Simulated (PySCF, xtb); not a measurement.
C2H8N2Si2, SMILES N[Si@@H]1C=N[C@H]1[SiH3]. Other conformers were not sampled.

Harmonic wavenumbers (cm⁻¹) from GFN2-xTB in xtb at its own minimum, in rising order: 91, 101, 134, 149, 192, 225, 397, 466, 486, 515, 525, 561, 620, 664, 735, 772, 784, 795, 809, 816, 879, 917, 1017, 1051, 1155, 1197, 1510, 1611, 2233, 2239, 2274, 2284, 2920, 3014, 3474, 3512.

**Question.** What does PBE0-D3(BJ)/def2-SVP in PySCF give at its own minimum? (An estimate is asked for; the answer gives what the named calculation found.)

**Answer.** 88, 112, 132, 150, 190, 259, 346, 402, 503, 522, 621, 654, 703, 747, 791, 850, 884, 903, 912, 933, 940, 948, 994, 1051, 1185, 1266, 1534, 1644, 2218, 2223, 2230, 2235, 3082, 3145, 3636, 3742. Paired by order, the mean absolute difference is 61 cm⁻¹ and the zero-point energies are 58.8 and 61.2 kcal/mol.
